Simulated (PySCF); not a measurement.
Positional isomers: benzothiophene methyl+silyl. Gas-phase values, no solvent. Strings in code marks are SMILES.

These are B3LYP-D3(BJ)/def2-TZVP // B3LYP-D3(BJ)/def2-SVP (PySCF) values and carry that method's errors. All candidates: neutral, multiplicity 1. B3LYP has the VWN-RPA correlation part, as in Gaussian. Delta-SCF ions had no search for a lower state. 

```json
{
  "HOMO": "-6.16 eV",
  "LUMO": "-1.06 eV",
  "vertical ionisation energy (Delta-SCF)": "7.88 eV"
}
```

### Question
Name which member has these values.
A) `Cc1cc2c([SiH3])cccc2s1`
B) `Cc1ccc([SiH3])c2ccsc12`
C) `Cc1cc([SiH3])c2ccsc2c1`
D) `Cc1cc2cc([SiH3])ccc2s1`

### Answer
D, `Cc1cc2cc([SiH3])ccc2s1`. The others give `Cc1cc([SiH3])c2ccsc2c1`: -6.14 eV, -1.24 eV, 7.86 eV; `Cc1ccc([SiH3])c2ccsc12`: -6.18 eV, -1.29 eV, 7.89 eV; `Cc1cc2c([SiH3])cccc2s1`: -6.15 eV, -1.24 eV, 7.86 eV
